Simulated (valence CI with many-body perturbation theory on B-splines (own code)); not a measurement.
# E1 line list for Sg²⁴⁺

Method: valence CI with perturbative core correlation (CI+MBPT): four valence electrons over a frozen Dirac-Fock core [Xe] 4f14 5d10, a basis of 8 s, 8 p, 9 d, 9 f, 6 g, 3 h, 2 i functions for each j, with the one-electron correlation potential Σ1, the two-electron term Σ2, the three-electron term Σ3, Breit, model QED; selected CI, second order for the rest, scaled by the run's own slope (own B-spline code, finite nucleus).

No measured spectrum was set against this ion. As an estimate, terms of the open shell hold to a few per cent of their energy, and close levels can change places; configurations with another count of f electrons can be misplaced by thousands of cm⁻¹. Core correlation moves these levels by up to 20000 cm⁻¹, and in measured spectra 5 to 20 % of such shifts remained as error; rates that hang on mixing are uncertain with them. The start configuration was taken from a lighter ion of the sequence.

Lines 1 to 50 of 160 in falling wavelength, among levels below 20.218 eV, chosen from the strongest by gf and those to the six lowest levels. Wavelengths and rates use the calculated energies, so an error of 2000 cm⁻¹ moves a line at 2274 nm by 45 % and its rate by three times that or more. Electric multipoles are in the length gauge, E1 and E2 with the static RPA response of the core. Weak lines are less certain than strong ones. Lines between different terms over intervals too small for the method are left out, as are lines whose strength nearly cancels. The highest levels of a list are the least certain.

Levels are named by their leading jj configuration (3d3/2^4 stands for four electrons in 3d with j = 3/2), which in mixed levels can hold well under half, so a name can repeat and another be missing. Letters in brackets count levels of one name in rising energy.

| λ vac (nm) | Upper | Lower | A (s⁻¹) | S (a.u.) |
| --- | --- | --- | --- | --- |
| 2274 | (5f5/2 5f7/2 6s^2) J=5 | (5f5/2^3 6s) J=4 | 1.09e-04 | 6.94e-09 |
| 1587 | (5f5/2^3 6s) J=5 | (5f5/2 5f7/2 6s^2) J=5 | 1.21e+01 | 2.62e-04 |
| 1157 | (5f5/2^4) J=2 | (5f5/2^2 5f7/2 6s) J=2 [d] | 1.11e+02 | 4.23e-04 |
| 1083 | (5f5/2^2 5f7/2 6s) J=6 [b] | (5f7/2^2 6s^2) J=6 | 4.95e+01 | 4.03e-04 |
| 1058 | (5f5/2^4) J=2 | (5f5/2^2 5f7/2 6s) J=1 [c] | 2.17e+02 | 6.33e-04 |
| 942.3 | (5f5/2^4) J=4 | (5f5/2^2 5f7/2 6s) J=3 [b] | 8.94e+01 | 3.32e-04 |
| 833.4 | (5f5/2 5f7/2 6s^2) J=4 | (5f5/2^3 6s) J=4 | 3.84e+01 | 9.86e-05 |
| 824.7 | (5f5/2 5f7/2 6s^2) J=3 | (5f5/2^3 6s) J=4 | 4.61e+00 | 8.94e-06 |
| 735.2 | (5f5/2^3 6s) J=3 | (5f5/2 5f7/2 6s^2) J=2 | 2.33e+02 | 3.20e-04 |
| 722.7 | (5f5/2^3 6s) J=1 | (5f5/2^2 6s^2) J=0 | 6.84e+01 | 3.83e-05 |
| 692.3 | (5f5/2^4) J=4 | (5f5/2^2 5f7/2 6s) J=4 [b] | 2.85e+02 | 4.19e-04 |
| 577.4 | (5f5/2^2 5f7/2 6s) J=2 [a] | (5f5/2 5f7/2 6s^2) J=1 | 6.19e+02 | 2.94e-04 |
| 574.7 | (5f5/2 5f7/2 6s^2) J=6 | (5f5/2^3 6s) J=5 | 2.36e+01 | 2.88e-05 |
| 539.7 | (5f5/2^4) J=2 | (5f5/2^2 5f7/2 6s) J=1 [b] | 4.79e+02 | 1.86e-04 |
| 454.3 | (5f5/2^2 5f7/2 6s) J=7 [b] | (5f7/2^2 6s^2) J=6 | 3.44e+02 | 2.39e-04 |
| 409.0 | (5f5/2^4) J=4 | (5f5/2^2 5f7/2 6s) J=3 [a] | 5.44e+02 | 1.65e-04 |
| 376.4 | (5f5/2^2 5f7/2 6s) J=2 [a] | (5f5/2 5f7/2 6s^2) J=2 | 4.12e+03 | 5.42e-04 |
| 354.4 | (5f5/2^2 5f7/2 6s) J=1 [a] | (5f5/2 5f7/2 6s^2) J=1 | 4.15e+03 | 2.73e-04 |
| 348.4 | (5f7/2^2 6s^2) J=0 | (5f5/2^2 5f7/2 6s) J=1 [c] | 9.65e+03 | 2.01e-04 |
| 346.2 | (5f5/2^4) J=2 | (5f5/2^2 5f7/2 6s) J=3 [b] | 1.98e+03 | 2.03e-04 |
| 335.2 | (5f5/2^2 5f7/2 6s) J=2 [b] | (5f5/2 5f7/2 6s^2) J=1 | 4.07e+03 | 3.78e-04 |
| 320.8 | (5f5/2^3 5f7/2) J=5 | (5f5/2^2 5f7/2 6s) J=6 [c] | 6.87e+02 | 1.23e-04 |
| 320.6 | (5f5/2^4) J=2 | (5f5/2^2 5f7/2 6s) J=2 [b] | 3.76e+03 | 3.05e-04 |
| 315.0 | (5f5/2 5f7/2^2 6s) J=3 [a] | (5f7/2^2 6s^2) J=2 | 3.70e+03 | 4.00e-04 |
| 313.0 | (5f5/2^2 5f7/2 6s) J=5 [d] | (5f7/2^2 6s^2) J=6 | 4.03e+03 | 6.70e-04 |
| 311.6 | (5f5/2^2 5f7/2 6s) J=7 [a] | (5f5/2 5f7/2 6s^2) J=6 | 4.92e+02 | 1.10e-04 |
| 296.2 | (5f5/2^2 5f7/2 6s) J=5 [a] | (5f5/2 5f7/2 6s^2) J=4 | 4.89e+03 | 6.90e-04 |
| 295.1 | (5f5/2 5f7/2^2 6s) J=7 [a] | (5f7/2^2 6s^2) J=6 | 1.09e+04 | 2.08e-03 |
| 268.0 | (5f5/2^2 5f7/2 6s) J=6 [a] | (5f5/2 5f7/2 6s^2) J=5 | 9.07e+02 | 1.12e-04 |
| 266.9 | (5f5/2^2 5f7/2 6s) J=1 [a] | (5f5/2 5f7/2 6s^2) J=2 | 5.17e+03 | 1.45e-04 |
| 264.6 | (5f5/2^3 6s) J=4 | (5f5/2^2 6s^2) J=4 | 3.89e+03 | 3.20e-04 |
| 263.9 | (5f5/2 5f7/2^2 6s) J=1 | (5f7/2^2 6s^2) J=2 | 1.46e+04 | 3.97e-04 |
| 255.0 | (5f5/2^2 5f7/2 6s) J=4 [d] | (5f7/2^2 6s^2) J=4 | 1.25e+03 | 9.23e-05 |
| 244.5 | (5f5/2^2 5f7/2 6s) J=2 [c] | (5f5/2 5f7/2 6s^2) J=1 | 7.62e+03 | 2.75e-04 |
| 241.8 | (5f5/2^2 5f7/2 6s) J=5 [a] | (5f5/2 5f7/2 6s^2) J=5 | 1.52e+00 | 1.17e-07 |
| 241.6 | (5f5/2^2 5f7/2 6s) J=3 [b] | (5f5/2 5f7/2 6s^2) J=2 | 7.18e+03 | 3.50e-04 |
| 241.6 | (5f5/2 5f7/2^2 6s) J=3 [b] | (5f7/2^2 6s^2) J=2 | 1.38e+04 | 6.74e-04 |
| 230.4 | (5f5/2^2 5f7/2 6s) J=4 [a] | (5f5/2 5f7/2 6s^2) J=3 | 8.80e+03 | 4.78e-04 |
| 229.7 | (5f5/2^2 5f7/2 6s) J=4 [a] | (5f5/2 5f7/2 6s^2) J=4 | 1.74e+03 | 9.39e-05 |
| 225.7 | (5f5/2 5f7/2^2 6s) J=5 [a] | (5f7/2^2 6s^2) J=4 | 6.87e+03 | 4.29e-04 |
| 215.8 | (5f5/2 5f7/2^2 6s) J=4 [a] | (5f7/2^2 6s^2) J=4 | 4.16e+03 | 1.86e-04 |
| 214.5 | (5f5/2 5f7/2^2 6s) J=2 [b] | (5f7/2^2 6s^2) J=2 | 1.57e+04 | 3.81e-04 |
| 214.4 | (5f5/2^2 5f7/2 6s) J=3 [c] | (5f5/2 5f7/2 6s^2) J=2 | 1.38e+04 | 4.69e-04 |
| 212.5 | (5f7/2^2 6s^2) J=4 | (5f5/2^3 6s) J=5 | 4.17e+01 | 1.78e-06 |
| 206.2 | (5f5/2^3 6s) J=5 | (5f5/2^2 6s^2) J=4 | 2.18e+03 | 1.04e-04 |
| 205.6 | (5f5/2^2 5f7/2 6s) J=5 [b] | (5f5/2 5f7/2 6s^2) J=4 | 8.22e+03 | 3.88e-04 |
| 205.3 | (5f7/2^2 6s^2) J=6 | (5f5/2^3 6s) J=5 | 4.98e+01 | 2.77e-06 |
| 201.6 | (5f5/2 5f7/2^2 6s) J=6 [b] | (5f7/2^2 6s^2) J=6 | 1.53e+04 | 8.05e-04 |
| 200.2 | (5f5/2^3 6s) J=1 | (5f5/2^2 6s^2) J=2 | 7.54e+04 | 8.96e-04 |
| 195.6 | (5f5/2^2 5f7/2 6s) J=4 [a] | (5f5/2 5f7/2 6s^2) J=5 | 1.58e+01 | 5.26e-07 |

The run behind this took 9.2 min (wall time) on one thread of Intel Xeon at 2.3 GHz. The host was shared with other jobs, which can slow a run.
